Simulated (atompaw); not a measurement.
PBE PAW (atompaw) dataset for iodine (I), scalar-relativistic all-electron reference.

atompaw 4.2.0.5 input, output lines left out:

```
I 53
GGA-PBE scalarrelativistic loggrid 1500 logderivrange -12 5 426
5 5 4 0 0 0
5 1 3.5
0 0 0
c
c
c
c
v
c
c
v
v
c
v
2
1.85 1.55 1.60 1.00
y
2.9
n
n
y
-2.45
n
bloechl sinc
bessel
```

Results:

```
Cutoffs needed                                           : 80 Ry and 90 Ry (the cutoffs (Ry, on a coarse ladder) from which the occupation-weighted sum of valence levels, in a spherical-Bessel basis at the reference potential, stays within 10 and 1 mRy of its value at 400 Ry)
Ghost test                                               : no extra level below or beside the all-electron valence levels (s, p, d, f tested) (spherical-Bessel basis up to 400 Ry, 20 bohr box)
Lowest eigenvalue of the overlap operator                : 0.45 (s channel)
Overlap eigenvalues printed by atompaw (projector basis) : 0.0359, 1.7, 1.89, 2.4, 3.64, 4.04
Share of each valence orbital outside the PAW sphere     : 5s 49 %, 4p 0 %, 5p 68 %, 4d 2 %
```

Generation and tests took about 1.6 s on one core of a shared server CPU.
